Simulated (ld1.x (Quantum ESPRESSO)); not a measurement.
# Building the ultrasoft potential for As (Z = 33) (PBE, fully relativistic).

ld1.x (Quantum ESPRESSO) 7.5 input, shortened:

```
&input
   title='As', zed=33., rel=2, dft='PBE', iswitch=3,
   config='[Ar] 3d10 4s2 4p3', rel_dist='average'
 /
 &inputp
   pseudotype=3, tm=.true., lloc=-1, rcloc=1.50,
   nlcc=.true., new_core_ps=.true.
 /
6
4S  1  0   2.00   0.00  1.50  1.75  0.0
4S  1  0   0.00   2.90  1.50  1.75  0.0
4P  2  1   3.00   0.00  1.60  2.15  0.0
4P  2  1   0.00   0.20  1.60  2.15  0.0
3D  3  2  10.00   0.00  0.70  0.90  0.0
3D  3  2   0.00   2.25  0.70  0.90  0.0
 &test
   configts(1)='3d10 4s2 4p3'
 /
```

Open shells are filled in proportion to 2j + 1 (rel_dist='average').

Q: Estimate the cutoffs (Ry, on a coarse ladder) from which the occupation-weighted sum of valence levels, in a spherical-Bessel basis at the reference potential, stays within 10 and 1 mRy of its value at 400 Ry.

A: 200 Ry and 300 Ry.

Q: Does the potential have ghost states?

A: No extra level below or beside the all-electron valence levels (s, p1/2, p3/2, d3/2, d5/2, f tested).

Q: Is the overlap operator S = 1 + Σ q|β⟩⟨β| positive definite (Bessel basis up to 400 Ry)?

A: Yes: its lowest eigenvalue is 0.40 (s channel).

Q: Which valence shell sets the plane-wave cutoff?

A: 3d: its level needs 200 Ry to come within 1 mRy, against 12 Ry for 4s.

Q: Tests: 3d10 4s2 4p2; 3d10 4s2 4p1; 3d10 4s2 4p0; 3d9 4s2 4p4; 3d10 4s2 4p3.3; 3d10 4s1 4p0; 3d9 4s2 4p3. Which has the largest error in its energy relative to the reference configuration, and how large is it?

A: 3d9 4s2 4p4, with -618 meV (all-electron minus pseudo) on +40.09 eV.

Timing: the calculation behind this took 1.9 s of wall time on one thread (processor not recorded).
